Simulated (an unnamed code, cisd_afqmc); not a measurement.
Species: SiH$_{2}$S, charge 0, singlet. SiH2S (SMILES [SiH2]=S).
wB97X-D3(BJ)/def2-SVP geometry:
```
Si
H 1 1.4883
H 1 1.4883 2 109.72
S 1 1.9373 2 125.14 3 -180.00
```

Total energies in cc-pV(D+d)Z, 12 correlated electrons, 10 frozen orbitals. Radicals and triplets start from unrestricted determinants; spin-orbit coupling is neglected. Correlated methods leave the cores frozen. No relativity. The Monte Carlo rows (phaseless AFQMC, CISD trial, step 0.005/hartree) carry one-sigma bars that omit the constraint's bias. Outlying blocks are dropped, and bars are widened where a walk drifts. Over all cases where full CI ran beside it in this data, AFQMC minus full CI had a median of +0.1 mEh and passed +0.4 mEh in a tenth of the cases.

```json
[
 {"method": "HF", "program": "unnamed code", "energy (Eh)": "-687.63585", "minus AFQMC/CISD (mEh)": "265.7 ± 0.2"},
 {"method": "MP2", "program": "unnamed code", "energy (Eh)": "-687.86017", "minus AFQMC/CISD (mEh)": "41.4 ± 0.2"},
 {"method": "CCSD", "program": "unnamed code", "energy (Eh)": "-687.89056", "minus AFQMC/CISD (mEh)": "11.0 ± 0.2"},
 {"method": "CCSD(T)", "program": "unnamed code", "energy (Eh)": "-687.90006", "minus AFQMC/CISD (mEh)": "1.5 ± 0.2"},
 {"method": "AFQMC/CISD", "program": "cisd_afqmc", "energy (Eh)": "-687.9016 ± 0.0002", "minus AFQMC/CISD (mEh)": "0.0"}
]
```

The unnamed code is a first-principles code.
